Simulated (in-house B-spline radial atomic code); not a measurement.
**RPA and G0W0 on PBE: Mc V (Mc4+)**

Configuration [Rn] 5f14 6d10 7s1, highest spin, mean-field start PBE. Computed with a B-spline radial code for spherical atoms: all electrons, scalar-relativistic (spin-free one-electron X2C), finite nucleus, each spin shell either full or empty, empty states to l = 9 with an (l + 1/2)⁻⁴ tail; G0W0 by contour deformation at full frequency.

The configuration is carried over from the isoelectronic series.

Without the two-electron picture change, the correlation of inner shells comes somewhat too large for so heavy an element.

RPA overbinds a lone outer s electron by self-correlation, and G0W0 tends to as well.

Command:
```bash
python run_gw.py task.json out
```
Settings (radii: box in bohr, nucleus in fm):
```
Z                        115
electrons                111
configuration            [Rn] 5f14 6d10 7s1
hamiltonian              x2c
method                   pbe,pbe
lmax                     9
rms_radius               6.10357
spin_polarised           True
box_radius               11.96
intervals                66
```

Time taken, with all properties: 25 s on 1 thread of Arm Neoverse N1, on a shared host.

Energies (hartree):

```csv
term,value
mean-field total,-50566.37170
Hartree-Fock functional on these orbitals,-50546.80471
direct second order,-12.529
second-order exchange,2.9977
SOSEX correction,2.8472
```

(1) What is the RPA correlation energy, and what remains with SOSEX?

Quasi-particle levels (eV):

```csv
level,occupied,mean field,Σx - vxc,Σc,QP weight,G0W0
7s up,yes,-54.41,-4.36,?,?,?
7s down,no,-53.54,7.58,-2.89,0.951,-48.85
```

G0W0 = mean field + (Σx - vxc) + Σc, with Σc (partial-wave tail included) taken at the quasi-particle energy. Only the outer levels were computed. Levels of low weight are left out.

(2) Where does G0W0 put 7s up?

Answers

(1) RPA gives -11.089 hartree (-2.72 eV per electron); RPA + SOSEX gives -8.2414, and the second-order doubles -9.5309 hartree (no singles). RPA lacks exchange-type terms and so overcorrelates at short range.

(2) At -60.24 eV, with Σc = -1.47 eV and a quasi-particle weight of 0.903.
